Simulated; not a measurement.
Isoelectronic series with 40 electrons, each ion in its NIST ground configuration. Calculated with a radial shooting solver on a logarithmic mesh with Libxc functionals: scalar-relativistic Kohn-Sham, SCAN, spin-polarised, spherical densities, finite nucleus; open shells are filled with parallel spins first (spin-orbit coupling, left out, can overturn this in heavy ions); meta-GGA in the generalised Kohn-Sham scheme; Fermi nuclear charge, rms radius of each element as measured or else 0.836 A^(1/3) + 0.57 fm. Total energies (hartree) and mean radii <r> (bohr):

\begin{tabular}{lrrrr}
ion & configuration & E (hartree) & 4d up & 4p down \\ \hline
Tc3+ & [Kr] 4d4 & -4284.72756 & 1.503 & 1.153 \\
Cd8+ & [Kr] 4d4 & -5576.85554 & 1.017 & 0.9004 \\
I13+ & [Kr] 4d4 & -7059.14368 & 0.7929 & 0.7408 \\
Ce18+ & [Kr] 4d4 & -8736.6669 & 0.6557 & 0.6301 \\
Eu23+ & [Kr] 4d4 & -10615.7175 & 0.5609 & 0.5485 \\
Er28+ & [Kr] 4d4 & -12703.9063 & 0.4908 & 0.4854 \\
Ta33+ & [Kr] 4d4 & -15010.2411 & 0.4367 & 0.4351 \\
Pt38+ & [Kr] 4d4 & -17545.4311 & 0.3934 & 0.3939 \\
Bi43+ & [Kr] 4d4 & -20322.1974 & 0.3579 & 0.3595 \\
Ra48+ & [Kr] 4d4 & -23355.5436 & 0.3282 & 0.3303 \\
Np53+ & [Kr] 4d4 & -26664.7968 & 0.3030 & 0.3052 \\
Cf58+ & [Kr] 4d4 & -30271.8870 & 0.2813 & 0.2833 \\
Lr63+ & [Kr] 4d4 & -34205.0592 & 0.2624 & 0.2641 \\
Hs68+ & [Kr] 4d4 & -38501.1126 & 0.2458 & 0.2470 \\
\end{tabular}

Cost: 14 timed runs behind this needed 0.16 to 0.19 s of wall time each (median 0.18 s), on one thread (processor not recorded).
